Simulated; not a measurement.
Species: Ac XXXIII. Configuration: [Ar] 3d10 4s2 4p5 4d10 4f11 5s1 (not the ground configuration). Method: scalar-relativistic Kohn-Sham, Wu-Cohen GGA, spin-polarised, spherical densities, finite nucleus; open shells are filled with parallel spins first (spin-orbit coupling, left out, can overturn this in heavy ions); Fermi nuclear charge, rms radius 5.6697 fm; computed with a radial shooting solver on a logarithmic mesh with Libxc functionals.

Radial electron density D(r) = 4 pi r^2 rho(r):

| r (bohr) | D(r) (e/bohr) | spin D(r) |
|---|---|---|
| 0.001598 | 34.03 | 0.0443 |
| 0.002081 | 46.62 | 0.0597 |
| 0.002688 | 61.65 | 0.0774 |
| 0.0035 | 79.53 | 0.0973 |
| 0.004521 | 97.63 | 0.116 |
| 0.005886 | 114.2 | 0.133 |
| 0.007604 | 124.7 | 0.147 |
| 0.009901 | 126.6 | 0.170 |
| 0.01279 | 120.3 | 0.225 |
| 0.01665 | 112.3 | 0.359 |
| 0.02169 | 115.0 | 0.595 |
| 0.02801 | 135.0 | 0.846 |
| 0.03648 | 163.0 | 0.884 |
| 0.04712 | 171.6 | 0.505 |
| 0.06135 | 151.4 | 0.0655 |
| 0.07925 | 135.6 | 0.638 |
| 0.1032 | 151.9 | 2.47 |
| 0.1333 | 160.2 | 3.81 |
| 0.1736 | 121.6 | 5.11 |
| 0.2242 | 93.39 | 9.65 |
| 0.292 | 103.3 | 14.0 |
| 0.3771 | 87.66 | 11.4 |
| 0.4911 | 40.92 | 6.58 |
| 0.6395 | 10.95 | 3.73 |
| 0.826 | 1.957 | 1.27 |
| 1.076 | 0.1636 | 0.142 |
| 1.389 | 0.004455 | 0.00425 |

D(r) has 4 maxima, at r = 0.00914, 0.0446, 0.124, 0.306 bohr, and minima at 0.0183, 0.0793, 0.228 bohr, inside which lie 1.86, 10.94, 30.46 electrons.

Run time: the run behind this needed 0.3 s on one thread (processor not recorded).
